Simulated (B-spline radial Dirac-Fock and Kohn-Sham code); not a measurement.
Auger decay of the N7 hole in Fr⁺

System: Fr⁺ in the configuration [Xe] 4f14 5d10 6s2 6p6, inside a Watson sphere of charge -1 and radius 1.6 Å (a model of the Madelung potential; inside it an electron's potential energy is raised by 9.0 eV).

Method: independent-particle rates on relativistic LDA orbitals of the hole state (multipoles up to L = 3, Coulomb Auger matrix elements, transition energies from Dirac-Fock). Computed with a radial finite-basis atomic code. Kinetic energies are configuration averages from the vacuum level; the two-hole energies are estimated from single-hole states.

```
transition  kinetic energy (eV)  width (meV)  share (%)
   N7-O3O4                24.39         8.36        7.2
   N7-O2P1                25.57        0.470        0.4
   N7-O3O5                30.66         27.0       23.1
   N7-O2P3                48.52         1.23        1.0
   N7-O3P1                61.30         4.91        4.2
   N7-O3P2                78.34         1.68        1.4
   N7-O3P3                84.27         5.85        5.0
   N7-O4O4                109.3         1.85        1.6
   N7-O4O5                114.2         23.3       19.9
   N7-O5O5                119.5         25.8       22.0
   N7-O4P1                145.5        0.451        0.4
   N7-O5P1                150.6         1.95        1.7
   N7-O4P2                162.7        0.444        0.4
   N7-O5P2                167.5         1.81        1.5
   N7-O4P3                168.3         3.41        2.9
   N7-O5P3                173.4         7.77        6.6
```

The listed channels hold 99 % of the non-radiative rate. Summed by principal shells, of 0.117 eV in all: NOO 73.7 %, NOP 25.8 %, NPP 0.5 %.
